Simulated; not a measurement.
All-electron atom: Sn IV in [Kr] 4d9 5s1 6s1 (not the ground configuration).

Calculated with a radial shooting solver on a logarithmic mesh with Libxc functionals: Dirac Kohn-Sham, LDA (Slater exchange, Perdew-Wang correlation), spin-unpolarised, spherical densities, finite nucleus; open shells fill j = l - 1/2 first; Fermi nuclear charge, rms radius 4.6519 fm.

Energy parts (eV):
part                       energy
total                 -167893.198
kinetic                176738.726
electron-nucleus      -405760.463
Hartree                 65438.269
exchange-correlation    -4309.730

Orbitals (lengths in bohr, moments of r in powers of bohr):
| orbital | occ. | eigenvalue (eV) | <r^4> |
|---|---|---|---|
| 1s1/2 | 2 | -29002.49 | 3.417e-06 |
| 2s1/2 | 2 | -4414.783 | 0.0005931 |
| 2p1/2 | 2 | -4129.083 | 0.0003818 |
| 2p3/2 | 4 | -3898.778 | 0.0004487 |
| 3s1/2 | 2 | -885.9731 | 0.02663 |
| 3p1/2 | 2 | -769.7117 | 0.02579 |
| 3p3/2 | 4 | -727.6457 | 0.02927 |
| 3d3/2 | 4 | -521.3321 | 0.02495 |
| 3d5/2 | 6 | -512.6362 | 0.02597 |
| 4s1/2 | 2 | -175.1424 | 0.8339 |
| 4p1/2 | 2 | -136.1615 | 1.083 |
| 4p3/2 | 4 | -128.3616 | 1.236 |
| 4d3/2 | 4 | -66.6212 | 2.809 |
| 4d5/2 | 5 | -65.4874 | 2.938 |
| 5s1/2 | 1 | -42.3628 | 29.77 |
| 6s1/2 | 1 | -17.9232 | 503.1 |

The highest occupied level is 6s1/2 at -17.923 eV. The density falls to 0.001 e/bohr^3 at r = 4.80 bohr. The electron density at the nucleus is 1.903e+05 e/bohr^3.

Run time: the run behind this took 0.15 s (wall time) on one thread (processor not recorded).
